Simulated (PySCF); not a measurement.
Rotational lines of AtF

Lines J+1 ← J of the vibrational ground state, computed from RHF-CCSD(T) constants of AtF, ¹Σ⁺ (singlet), closed shell (PySCF, scalar-relativistic core potentials, basis sets At cc-pVDZ-PP with ECP60, F cc-pVDZ; masses 209.9871 and 18.9984 u), in MHz:

| J | ν (MHz) |
| --- | --- |
| 0 | 13547.6 |
| 1 | 27095.1 |
| 2 | 40642.4 |
| 3 | 54189.3 |
| 4 | 67735.8 |

(1) Find B0 and the effective bond length r0; with αe = 0.00150 cm⁻¹, find Re.

Correlated steps freeze 5 core orbitals. Correlated levels converge slowly with the basis: in double zeta they bind strong bonds too weakly, by up to about 1 eV, and carry superposition errors of some tenths. Spin–orbit coupling is left out, which matters for elements this heavy, above all for dissociation energies. Where the molecule has an RHF reference, its open-shell atoms are computed with UHF.

Answers

(1) ν = 2B0(J+1) − 4D(J+1)³ gives B0 = 0.22595 cm⁻¹. With the reduced mass μred = 17.422 u, r0 = √(16.8576/(μred·B0)) (u, cm⁻¹, Å) = 2.0694 Å. Be = B0 + αe/2 = 0.22670 cm⁻¹ gives Re = 2.066 Å.
